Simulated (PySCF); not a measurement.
An unknown gives this computed stick spectrum. Computed with TDDFT CAM-B3LYP/def2-SVPD, vertical, gas phase, core orbitals frozen in the response (PySCF 2.14.0, density-fitted response routines). Geometries: GFN2-xTB, one conformer each.

```tsv
state	ν̃ (cm⁻¹)	f	main configurations (H = HOMO, L = LUMO)
S1	34210	0.0006	H-1→L (90%)
S2	39570	0.502	H→L (96%)
S3	42760	0.046	H→L+1 (87%)
S4	48830	0.0003	H→L+2 (94%)
S5	51750	0.0039	H→L+3 (87%)
S6	55720	0.0090	H-1→L+1 (36%), H-1→L+3 (27%), H→L+4 (25%)
S7	55990	0.0053	H→L+4 (65%), H-1→L+1 (16%), H-1→L+3 (9%)
S8	57560	0.0006	H→L+5 (57%), H→L+6 (28%)
```

Problem. Which candidate is it?
A. `CN1CCC(C=O)=C1F`
B. `FC1=CC=C2N=COC2=C1`
C. `Fc1nc2ccccc2o1`
D. `N#C[C@@]12C=C[C@@H]1[C@H](F)C2=O`

Solution. A. Its S1 lies at 4.24 eV; the nearest of the others has S1 at 3.95 eV. S1 is HOMO-1→LUMO (90%). Löwdin shares by element: HOMO carbon 38% or more, nitrogen 23%, oxygen 12% (atoms not listed hold the other 27%); LUMO carbon 44% or more, oxygen 20%, nitrogen 11% (atoms not listed hold the other 25%). At the same level the other candidates give, for their lowest levels:
- `Fc1nc2ccccc2o1`: 5.33 eV (f 0.037); 5.83 eV (f 0.116); 6.72 eV (f 0.358); 6.77 eV (f 0.000); 6.79 eV (f 0.001); T1 3.98 eV; HOMO -8.40, LUMO 0.10 eV
- `Fc1ccc2ncoc2c1`: 5.18 eV (f 0.089); 5.70 eV (f 0.104); 6.20 eV (f 0.002); 6.54 eV (f 0.337); 6.88 eV (f 0.003); T1 3.78 eV; HOMO -8.28, LUMO -0.13 eV
- `N#C[C@@]12C=C[C@@H]1[C@H](F)C2=O`: 3.95 eV (f 0.004); 5.94 eV (f 0.010); 6.14 eV (f 0.027); 6.86 eV (f 0.011); 6.95 eV (f 0.029); T1 3.41 eV; HOMO -9.24, LUMO -0.90 eV
Triplets come from the Tamm–Dancoff approximation.

Run times: 4 timed runs behind this (TDDFT CAM-B3LYP/def2-SVPD; inputs of 14 to 17 atoms) needed 56 s to 1.9 min of wall time each, on one thread of Arm Neoverse V2 (where recorded). Some hosts were shared with other jobs, which can slow a run.
